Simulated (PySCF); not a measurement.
Electrostatic solvation of a mixed set.

All values: PBE0/pcSseg-1 (PySCF, non-relativistic), each on one gas-phase PBE0-D3(BJ)/def2-SVP geometry that isn't relaxed in the solvent. The solvent is an IEF-PCM continuum (Bondi radii, 1.10 Å for H, scaled by 1.2). Specific hydrogen bonds and non-electrostatic terms are outside this model.

Question: Order them by E(solvent) − E(gas) in chloroform (ε = 4.711), most negative first (kcal/mol).
A. `[C@@H](F)(Cl)[Si](C)(C)C` (TMS-CHClF)
B. `[CH2:1]=[CH:2][S:3](=[O:4])(=[O:5])[CH:6]=[CH2:7]` with C1–C2–S3–O4 135°, C2–S3–C6–C7 -112°
C. metadifluorobenzene, `Fc1cccc(F)c1`
D. `[CH3:1]/[CH:2]=[CH:3]\[PH+:4]1[CH:5]=[CH:6][CH2:7][CH:8]=[CH:9]1` (charge +1) with C2–C3–P4–C5 -118°
E. `[CH3:1][C:2]1([CH3:3])[CH2:4][CH2:5][CH2:6][S:7]1(=[O:8])=[O:9]` with C1–C2–C4–C5 -158°, C2–C4–C5–C6 48°, C4–C5–C6–S7 -28°, C5–C6–S7–O8 -112°

Answer: D (-39.0), E (-7.3), B (-6.8), A (-2.6), C (-2.2).

```csv
SMILES,charge,ΔE (kcal/mol),polarisation term (kcal/mol),HOMO shift (eV),dipole gas (D),dipole solvent (D),atoms
C/C=C\[PH+]1C=CCC=C1,1,-39.0,-39.3,+3.04,–,–,21
CC1(C)CCCS1(=O)=O,0,-7.3,-8.3,-0.03,5.02,6.16,21
C=CS(=O)(=O)C=C,0,-6.8,-7.7,-0.01,4.53,5.38,13
C[Si](C)(C)[C@H](F)Cl,0,-2.6,-2.9,0.00,2.57,3.06,17
Fc1cccc(F)c1,0,-2.2,-2.4,+0.06,1.42,1.70,12
```

The ion comes first with 39.0 kcal/mol, the neutral species gain 7.3 at most. The polarisation term is half the interaction of the solute with the induced surface charges. No dipole is given for ions, as it depends on the origin.

Run times: 10 timed runs behind this (PBE0/pcSseg-1 NMR shielding; inputs of 12 to 21 atoms) needed 14 to 85 s of wall time each (median 30 s), on one thread of Arm Neoverse N1 or Intel Xeon Platinum 8488C (where recorded). Some hosts were shared with other jobs, which can slow a run.
